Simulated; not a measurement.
Relaxation of FH5O2Si2 (intended: SMILES O[Si](O)(F)[SiH3]; torsions set: H6-O1-Si2-Si5 = -120 deg, Si5-Si2-O3-H7 = 180 deg, F4-Si2-Si5-H8 = 120 deg). Method: PBE0/def2-TZVP, restricted.

Input:
```yaml
crystal:
  periodic: [false, false, false]
  atoms:
    - { symbol: O, position_ang: [-0.0326, -0.6893, 1.7995] }
    - { symbol: Si, position_ang: [0.5128, 0.0151, 0.3319] }
    - { symbol: O, position_ang: [1.6966, -0.9975, -0.3899] }
    - { symbol: F, position_ang: [1.1908, 1.5246, 0.6549] }
    - { symbol: Si, position_ang: [-1.2125, 0.2668, -1.0662] }
    - { symbol: H, position_ang: [0.1926, -0.0242, 2.4979] }
    - { symbol: H, position_ang: [2.4202, -1.0597, 0.2834] }
    - { symbol: H, position_ang: [-0.9581, -0.4948, -2.2979] }
    - { symbol: H, position_ang: [-1.3735, 1.6917, -1.3915] }
    - { symbol: H, position_ang: [-2.4362, -0.2327, -0.4222] }
basis:
  gaussian: { orbitals: def2-TZVP }
hamiltonian:
  xc: pbe0
magnetization:
  spin_polarized: false
relax:
  f_tol: 0.004
  max_steps: 150
  escape_saddle: false
```

Output:

```
[...]
integrals: 0.12 GiB planned
1214 factors; their error is unknown
mean field: 1.02 GiB planned
mean field evaluation 160: about -22642.1112 eV, gradient 1.7e-1 eV
mean field -22642.19692773 eV, -832.0853896619 hartree, gradient 2.6e-5 eV, S^2 0.000000; 0 other end points of the search recorded, 0 dependent functions left out
the calculation of the forces begins
reference -22642.19696073 eV, -832.0853908744 hartree; 29, 29 occupied and 168, 168 virtual orbitals, 1214 factors
relax step  22: F+E_penalty+E_count = -22642.19692773 eV  Δ(F+E_penalty+E_count) = -8.478e-3 eV  max|allowed force component| = 2.011e-1 eV/Å  Δτ_max = 0.1945 Å  (28 SCF iters, accepted)
these checks for a lower state are left out or cut short: starts, cluster_reference, orbital_swaps, neighbouring_geometries, increment
integrals: 0.12 GiB planned
1214 factors; their error is unknown
mean field: 1.02 GiB planned
mean field -22642.20223260 eV, -832.0855846123 hartree, gradient 1.2e-5 eV, S^2 0.000000; 0 other end points of the search recorded, 0 dependent functions left out
the calculation of the forces begins
reference -22642.20226566 eV, -832.0855858272 hartree; 29, 29 occupied and 168, 168 virtual orbitals, 1214 factors
relax step  23: F+E_penalty+E_count = -22642.20223260 eV  Δ(F+E_penalty+E_count) = -5.305e-3 eV  max|allowed force component| = 1.905e-1 eV/Å  Δτ_max = 0.0941 Å  (30 SCF iters, accepted)
these checks for a lower state are left out or cut short: starts, cluster_reference, orbital_swaps, neighbouring_geometries, increment
integrals: 0.12 GiB planned
1214 factors; their error is unknown
mean field: 1.02 GiB planned
mean field -22642.20791378 eV, -832.0857933917 hartree, gradient 1.2e-5 eV, S^2 0.000000; 0 other end points of the search recorded, 0 dependent functions left out
the calculation of the forces begins
reference -22642.20794684 eV, -832.0857946067 hartree; 29, 29 occupied and 168, 168 virtual orbitals, 1214 factors
relax step  24: F+E_penalty+E_count = -22642.20791378 eV  Δ(F+E_penalty+E_count) = -5.681e-3 eV  max|allowed force component| = 3.916e-2 eV/Å  Δτ_max = 0.0676 Å  (30 SCF iters, accepted)
these checks for a lower state are left out or cut short: starts, cluster_reference, orbital_swaps, neighbouring_geometries, increment
integrals: 0.12 GiB planned
1214 factors; their error is unknown
mean field: 1.02 GiB planned
mean field -22642.20909359 eV, -832.0858367488 hartree, gradient 1.2e-5 eV, S^2 0.000000; 0 other end points of the search recorded, 0 dependent functions left out
the calculation of the forces begins
reference -22642.20912654 eV, -832.0858379597 hartree; 29, 29 occupied and 168, 168 virtual orbitals, 1214 factors
relax step  25: F+E_penalty+E_count = -22642.20909359 eV  Δ(F+E_penalty+E_count) = -1.180e-3 eV  max|allowed force component| = 3.056e-2 eV/Å  Δτ_max = 0.0620 Å  (30 SCF iters, accepted)
these checks for a lower state are left out or cut short: starts, cluster_reference, orbital_swaps, neighbouring_geometries, increment
integrals: 0.12 GiB planned
1214 factors; their error is unknown
mean field: 1.02 GiB planned
mean field evaluation 192: about -22642.2096 eV, gradient 1.2e-5 eV
mean field -22642.20960659 eV, -832.0858556014 hartree, gradient 1.2e-5 eV, S^2 0.000000; 0 other end points of the search recorded, 0 dependent functions left out
the calculation of the forces begins
reference -22642.20963936 eV, -832.0858568056 hartree; 29, 29 occupied and 168, 168 virtual orbitals, 1214 factors
relax step  26: F+E_penalty+E_count = -22642.20960659 eV  Δ(F+E_penalty+E_count) = -5.130e-4 eV  max|allowed force component| = 4.757e-2 eV/Å  Δτ_max = 0.0744 Å  (30 SCF iters, accepted)
these checks for a lower state are left out or cut short: starts, cluster_reference, orbital_swaps, neighbouring_geometries, increment
integrals: 0.12 GiB planned
1214 factors; their error is unknown
mean field: 1.02 GiB planned
mean field -22642.20986000 eV, -832.0858649138 hartree, gradient 1.2e-5 eV, S^2 0.000000; 0 other end points of the search recorded, 0 dependent functions left out
the calculation of the forces begins
reference -22642.20989274 eV, -832.0858661171 hartree; 29, 29 occupied and 168, 168 virtual orbitals, 1214 factors
relax step  27: F+E_penalty+E_count = -22642.20986000 eV  Δ(F+E_penalty+E_count) = -2.534e-4 eV  max|allowed force component| = 2.031e-2 eV/Å  Δτ_max = 0.0070 Å  (33 SCF iters, accepted)
these checks for a lower state are left out or cut short: starts, cluster_reference, orbital_swaps, neighbouring_geometries, increment
integrals: 0.12 GiB planned
1214 factors; their error is unknown
mean field: 1.02 GiB planned
mean field -22642.20996468 eV, -832.0858687607 hartree, gradient 1.2e-5 eV, S^2 0.000000; 0 other end points of the search recorded, 0 dependent functions left out
the calculation of the forces begins
reference -22642.20999741 eV, -832.0858699636 hartree; 29, 29 occupied and 168, 168 virtual orbitals, 1214 factors
relax step  28: F+E_penalty+E_count = -22642.20996468 eV  Δ(F+E_penalty+E_count) = -1.047e-4 eV  max|allowed force component| = 7.700e-3 eV/Å  Δτ_max = 0.0057 Å  (32 SCF iters, accepted)
these checks for a lower state are left out or cut short: starts, cluster_reference, orbital_swaps, neighbouring_geometries, increment
integrals: 0.12 GiB planned
1214 factors; their error is unknown
mean field: 1.02 GiB planned
mean field -22642.20996725 eV, -832.0858688551 hartree, gradient 2.5e-5 eV, S^2 0.000000; 0 other end points of the search recorded, 0 dependent functions left out
the calculation of the forces begins
reference -22642.20999998 eV, -832.0858700580 hartree; 29, 29 occupied and 168, 168 virtual orbitals, 1214 factors
relax step  29: F+E_penalty+E_count = -22642.20996725 eV  Δ(F+E_penalty+E_count) = -2.569e-6 eV  max|allowed force component| = 1.100e-2 eV/Å  Δτ_max = 0.0011 Å  (22 SCF iters, accepted)
these checks for a lower state are left out or cut short: starts, cluster_reference, orbital_swaps, neighbouring_geometries, increment
integrals: 0.12 GiB planned
1214 factors; their error is unknown
mean field: 1.02 GiB planned
mean field -22642.20999048 eV, -832.0858697088 hartree, gradient 1.2e-5 eV, S^2 0.000000; 0 other end points of the search recorded, 0 dependent functions left out
the calculation of the forces begins
reference -22642.21002319 eV, -832.0858709112 hartree; 29, 29 occupied and 168, 168 virtual orbitals, 1214 factors
relax step  30: F+E_penalty+E_count = -22642.20999048 eV  Δ(F+E_penalty+E_count) = -2.323e-5 eV  max|allowed force component| = 2.158e-3 eV/Å  Δτ_max = 0.0074 Å  (32 SCF iters, accepted)
these checks for a lower state are left out or cut short: starts, cluster_reference, orbital_swaps, neighbouring_geometries, increment
integrals: 0.12 GiB planned
1214 factors; their error is unknown
mean field: 1.02 GiB planned
mean field evaluation 224: about -22642.2100 eV, gradient 5.0e-5 eV
mean field -22642.20999580 eV, -832.0858699044 hartree, gradient 1.2e-5 eV, S^2 0.000000; 0 other end points of the search recorded, 0 dependent functions left out
the calculation of the forces begins
reference -22642.21002850 eV, -832.0858711063 hartree; 29, 29 occupied and 168, 168 virtual orbitals, 1214 factors
relax step  31: F+E_penalty+E_count = -22642.20999580 eV  Δ(F+E_penalty+E_count) = -5.322e-6 eV  max|allowed force component| = 2.144e-3 eV/Å  Δτ_max = 0.0062 Å  (32 SCF iters, accepted)
integrals: 0.12 GiB planned
1214 factors; their error is unknown
mean field: 1.02 GiB planned
mean field -22642.20999580 eV, -832.0858699044 hartree, gradient 6.4e-5 eV, S^2 0.000000; 1 other end points of the search recorded, 0 dependent functions left out
the calculation of the forces begins
reference -22642.21002850 eV, -832.0858711063 hartree; 29, 29 occupied and 168, 168 virtual orbitals, 1214 factors
Total energy: -22642.21002850 eV, -832.0858711063 hartree
Atom 0 at     0.268847    -0.211264     1.911586 Å, force     0.000497    -0.000241    -0.000899 eV/Å
Atom 1 at     0.628788     0.020270     0.331424 Å, force     0.002144    -0.000132    -0.001314 eV/Å
Atom 2 at     1.496694    -1.258978    -0.169911 Å, force    -0.001941     0.000610     0.001897 eV/Å
Atom 3 at     1.492899     1.366961     0.245713 Å, force    -0.001062    -0.000147     0.000503 eV/Å
Atom 4 at    -1.217261     0.250542    -1.077833 Å, force     0.002098    -0.000045     0.001716 eV/Å
Atom 5 at     0.068437     0.558385     2.446574 Å, force     0.000223    -0.000287    -0.000372 eV/Å
Atom 6 at     2.130121    -1.646228     0.438330 Å, force    -0.000066     0.000329    -0.000148 eV/Å
Atom 7 at    -0.780066     0.474056    -2.480301 Å, force    -0.000928    -0.000233     0.000138 eV/Å
Atom 8 at    -2.027578     1.417305    -0.634153 Å, force    -0.000440    -0.000718    -0.000614 eV/Å
Atom 9 at    -2.060781    -0.971050    -1.011530 Å, force    -0.000526     0.000866    -0.000907 eV/Å
Dipole moment:    -0.038600     0.011600     0.295489 e Å
```

Vibrations at the relaxed geometry, end of the output:

```
Atom 1 at     0.628788     0.020270     0.331424 Å, force     0.002129     0.000091    -0.001272 eV/Å
Atom 2 at     1.496694    -1.258978    -0.169911 Å, force    -0.001936     0.000538     0.001916 eV/Å
Atom 3 at     1.492899     1.366961     0.245713 Å, force    -0.001101    -0.000216     0.000473 eV/Å
Atom 4 at    -1.217261     0.250542    -1.077833 Å, force     0.002186    -0.000069     0.001719 eV/Å
Atom 5 at     0.068437     0.558385     2.446574 Å, force     0.000229    -0.000313    -0.000343 eV/Å
Atom 6 at     2.130121    -1.646228     0.438330 Å, force    -0.000039     0.000327    -0.000157 eV/Å
Atom 7 at    -0.780066     0.474056    -2.480301 Å, force    -0.000933    -0.000227     0.000128 eV/Å
Atom 8 at    -2.027578     1.417305    -0.634153 Å, force    -0.000457    -0.000723    -0.000625 eV/Å
Atom 9 at    -2.060781    -0.971050    -1.011530 Å, force    -0.000577     0.000868    -0.000899 eV/Å
Dipole moment:    -0.038596     0.011607     0.295489 e Å
Vibrations: 92.35 134.94 141.47 206.13 216.62 293.34 308.65 349.84 484.27 520.01 521.84 770.94 806.49 839.69 895.06 925.86 934.08 942.96 986.98 2219.46 2232.17 2238.45 3902.16 3923.25 cm⁻¹, zero-point energy 1.542797 eV
```

Outcome: the intended bonds are there; minimum. Bonds are judged by distance (1.2 times the sum of covalent radii, 1.32 for bridging hydrogen, 1.5 where pieces are held stiffly; atoms across a flat four-ring of two O, N, S or halogen bridges, and doubly bridged s-block atoms, are not joined).
